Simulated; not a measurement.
Reactions of C2H8BNSi (`C=NB(C)[SiH3]`).

Isolated molecules relaxed with PBE0-D4/def2-TZVP; ΔE leaves out vibrations. CCSD(T)/CBS is the MP2 limit (def2-TZVPP, def2-QZVPP) plus CCSD(T) − MP2 in def2-TZVPP, frozen cores. This one scheme is used for every species. One conformer a species, not always the lowest.

Problem. Order these by ΔE at CCSD(T)/CBS, lowest first. (Estimate.)
A. `C=NB(C)[SiH3]` + H–F → `C=NB(C)F` + SiH₄
B. `C=NB(C)[SiH3]` → `CN1B[SiH]1C`
C. `C=NB(C)[SiH3]` + H₂O → `CB(O)[SiH3]` + `C=N`
D. `C=NB(C)[SiH3]` + `O[SiH2]S` → `CS[SiH2]O` + `C=NB[SiH3]`
E. `C=NB(C)[SiH3]` + HCl → `CB([SiH3])Cl` + `C=N`
F. `C=NB(C)[SiH3]` → `BN([SiH3])C=C`
G. `C=NB(C)[SiH3]` + `CCB(O)S` → `CCB(S)O[SiH3]` + `C=NBC`
H. `C=NB(C)[SiH3]` → `C=C([SiH3])BN`

Solution. A (-30.0 kcal/mol), G (-22.4 kcal/mol), H (-16.7 kcal/mol), F (-11.4 kcal/mol), B (-6.0 kcal/mol), C (-4.0 kcal/mol), E (+4.7 kcal/mol), D (+12.6 kcal/mol).

Largest T1 diagnostic: 0.017, for `C=NB[SiH3]`.

Wall times of runs on species here: PBE0-D4/def2-TZVP vibrational analysis (15 runs), 0.8 s to 7.9 min each. They ran on 2 to 4 threads of various AMD EPYC, Arm Neoverse and Intel Xeon processors (where recorded), plus one NVIDIA H100 GPU for one of the runs. Some shared hosts and GPUs; development build.
